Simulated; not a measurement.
Sg+, configuration [Rn] 5f14 6d3 7s2.

Calculated with a radial shooting solver on a logarithmic mesh with Libxc functionals: Dirac Kohn-Sham, PBE, spin-unpolarised, spherical densities, finite nucleus; open shells are shared between the two j in proportion to 2j + 1; Fermi nuclear charge, rms radius 5.97 fm (estimated from 0.836 A^(1/3) + 0.57 fm).

Energy parts (eV):
total: -1108735.99
kinetic: 1495462.65
electron-nucleus: -2989086.87
Hartree: 401991.84
exchange-correlation: -17103.61

Orbitals (lengths in bohr, moments of r in powers of bohr; <r^-3> diverges for s and p1/2):
orbital,occ.,eigenvalue (eV),<r^4>,<1/r>,<r^-3>
1s1/2,2,-165125.2,8.828e-08,162.6,-
2s1/2,2,-32680.48,0.00001101,42.71,-
2p1/2,2,-31749.65,5.923e-06,42.99,-
2p3/2,4,-23778.95,0.00001509,26.91,59900
3s1/2,2,-8617.311,0.0003930,15.19,-
3p1/2,2,-8171.885,0.0003217,15.16,-
3p3/2,4,-6269.256,0.0006321,10.88,15850
3d3/2,4,-5571.007,0.0003853,10.79,2859
3d5/2,6,-5224.153,0.0004606,10.07,1995
4s1/2,2,-2382.750,0.007492,6.495,-
4p1/2,2,-2169.590,0.007322,6.403,-
4p3/2,4,-1639.835,0.01318,4.944,4517
4d3/2,4,-1306.100,0.01279,4.774,788.5
4d5/2,6,-1215.797,0.01483,4.522,531.9
4f5/2,6,-776.4357,0.01285,4.298,141.7
4f7/2,8,-750.5245,0.01377,4.203,129.7
5s1/2,2,-583.9659,0.1150,2.978,-
5p1/2,2,-492.1517,0.1288,2.871,-
5p3/2,4,-347.8122,0.2344,2.304,1222
5d3/2,4,-213.8168,0.3350,2.091,187.6
5d5/2,6,-192.8436,0.3955,1.987,123.7
6s1/2,2,-98.9915,2.447,1.268,-
6p1/2,2,-69.2085,3.599,1.148,-
6p3/2,4,-44.0190,8.099,0.9033,196.5
5f5/2,6,-40.4722,1.371,1.542,21.16
5f7/2,8,-36.7703,1.559,1.498,18.85
7s1/2,2,-14.1859,115.0,0.4531,-
6d3/2,1.2,-12.8282,44.48,0.6193,15.04
6d5/2,1.8,-11.2325,59.96,0.5742,9.079
7p1/2,0,-8.6925,269.9,0.3669,-
7p3/2,0,-6.4041,593.5,0.2962,18.14

The highest occupied level is 6d5/2 at -11.232 eV. The electron density at the nucleus is 2.053e+07 e/bohr^3. For comparison, the ionisation energy in NIST's Atomic Spectra Database is 17.1 eV (semi-empirical). In exact Kohn-Sham theory the highest level is minus the ionisation energy, but local and semilocal functionals leave it too shallow, through self-interaction and a potential that decays too fast; potentials with the right tail come closer.

Beside tabulated values, note that spin-unpolarised runs miss the spin-polarisation part of the exchange energy of open shells.

Cost: the run behind this took 0.25 s of wall time on one thread (processor not recorded).
